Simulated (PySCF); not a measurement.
An unknown is described by computed data only.

Formula: C6H7NSi.

* 1H NMR: chemical shifts (computed TMS as zero) by class: 6.20 (1 H), 6.06 (1 H), 4.56 (2 H), 1.95 (2 H), 1.95 (1 H) ppm [GIAO PBE0/pcSseg-1]
* Rotational structure: rotational constants A, B, C: 2.577, 1.106, 0.957 GHz [GFN2-xTB]
* Dipole: 4.08 D [B3LYP/def2-SVPD]
* 13C NMR: chemical shifts (computed TMS as zero) by class: 138.4 (1 C), 125.2 (1 C), 124.0 (1 C), 106.4 (1 C), 84.9 (1 C), 25.4 (1 C) ppm [GIAO PBE0/pcSseg-1]
* NMR, other nuclei: isotropic shieldings of nuclei other than C and H, by class: -48 (1 N), 414 (1 Si) ppm [GIAO PBE0/pcSseg-1]
* UV, first state: lowest singlet excitation: 5.73 eV (217 nm, f = 0.115) [TDDFT B3LYP/def2-SVPD]

Gas-phase values; electronic properties from PySCF, density fitting. Levels stand in brackets. The structure is a single GFN2-xTB conformer in the gas phase; no vibrational or solvent corrections. NMR classes are plain means over equivalent atoms (diastereotopic ones count apart unless rotation or inversion swaps them), as if these changed places fast.

**Question.** Give a SMILES that accounts for the data.

**Answer.** Numbering: `[CH:1]#[C:2][SiH2:3][CH2:4][C:5](=[CH2:6])[C:7]#[N:8]`. Its formula, C6H7NSi, gives 5 degrees of unsaturation: 0 rings and 5 π bonds in the structure found. 6 carbons fall into 6 classes; from least to most shielded: terminal =CH2 carbon [C6] (138.4 ppm), fully substituted alkene carbon [C5] (125.2 ppm), nitrile carbon [C7] (124.0 ppm), terminal alkyne carbon [C1] (106.4 ppm), alkyne carbon [C2] (84.9 ppm), sp3 carbon bound to silicon [C4] (25.4 ppm). Hydrogen classes from least to most shielded: 1 H on a terminal =CH2 carbon, C6 (6.20 ppm), 1 H on a terminal =CH2 carbon, C6 (6.06 ppm), 2 H on an SiH2 silicon, Si3 (4.56 ppm), 2 H on an sp3 carbon bound to silicon, C4 (1.95 ppm), 1 H on a terminal alkyne carbon, C1 (1.95 ppm). The other shieldings belong to: -48 ppm, nitrile nitrogen [N8]; 414 ppm, SiH2 silicon [Si3]. The optimised geometry has point group C1 and is an asymmetric top. Structure: `C#C[SiH2]CC(=C)C#N`. Computed isomers that give other values at the same levels: `C#C[Si@H]1C[C@H](C#N)C1` (13C chemical shifts (computed TMS as zero) by class: 129.2 (1 C), 108.1 (1 C), 88.0 (1 C), 23.4 (2 C), 19.0 (1 C) ppm); `N#CCC#C[SiH]1CC1` (13C chemical shifts (computed TMS as zero) by class: 117.9 (1 C), 99.9 (1 C), 89.9 (1 C), 10.2 (1 C), -1.2 (2 C) ppm). The assignments are read from this structure; whether some other isomer fits the data as well wasn't checked.

The values belong to the conformer `[CH:1]#[C:2][SiH2:3][CH2:4][C:5](=[CH2:6])[C:7]#[N:8]`: C2–Si3–C4–C5 -60°, Si3–C4–C5–C6 98°.

Wall times with 15 atoms in the input: PBE0/pcSseg-1 NMR shielding (3 runs), 25 to 45 s each; TDDFT B3LYP/def2-SVPD, 49 s. They ran on one thread of Arm Neoverse N1 or Arm Neoverse V2 (where recorded). This isn't a like-for-like benchmark. Some hosts were shared with other jobs, which can slow a run.
